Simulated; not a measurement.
Computed with an electronic-structure code on PBE0-D4/def2-TZVP structures; ΔE is electronic, products minus reactants. CBS: MP2 limit from def2 TZ/QZ plus the TZ coupled-cluster correction, frozen cores. Functionals use def2-TZVPP. B3LYP here is the variant with VWN-RPA as its local correlation; programs differ in this. One conformer a species, not always the lowest. Close contacts that the SMILES don't draw, and that count in the energies: Cl···B 2.28 Å in `B[SiH2][SiH2]Cl`.

Reaction (cleavage of the B–Si bond): `B[SiH2][SiH2]Cl` + `CN[SiH3]` → `BN(C)[SiH3]` + `[SiH3][SiH2]Cl`

```csv
level,ΔE (kJ/mol)
r2SCAN-D4,-163.9
B3LYP,-177.8
LC-ωPBE,-163.7
CCSD(T)/def2-TZVPP,-173.7
```

What does CCSD(T)/CBS give? (Estimate.)

Computed: -171.8 kJ/mol. The listed levels differ from it by 7.9, -6.0, 8.1, -1.9 kJ/mol.

What do rigid-rotor, harmonic-oscillator terms from PBE0-D4/def2-TZVP frequencies (298.15 K, 1 bar) make of the CCSD(T)/CBS value? (Estimate.)

The calculation gave: ΔZPE = -2.4 kJ/mol, ΔH = -175.2 kJ/mol, ΔS = -6 J/(mol·K), ΔG = -173.3 kJ/mol. Modes under 50 cm⁻¹ make the entropy rough.

Largest T1 diagnostic among the species: 0.012.

From BLYP to BHLYP (50 % exact exchange), in def2-TZVPP and without D4, ΔE moves by −9.7 kJ/mol. At CCSD(T), def2-SVP lies −13.8 kJ/mol from the extrapolated value and def2-TZVPP −1.9 kJ/mol.

CCSD(T)/CBS has its own doubt, a few kJ/mol and more with outer-core shells, so smaller differences from it don't rank the levels.

Wall-clock times of runs on species here (8 to 12 atoms): CCSD(T)/def2-SVP single point (4 runs), 1.2 to 6 s each; PBE0-D4/def2-TZVPP single point (4 runs), 2.5 to 5.5 s each; PBE0-D4/def2-TZVP relaxation (4 runs), 17 to 78 s each; CCSD(T)/def2-TZVPP single point (4 runs), 23 s to 11 min each. They ran on 2 threads of Arm Neoverse V1 (where recorded). Some hosts were shared, and the program was a development build.
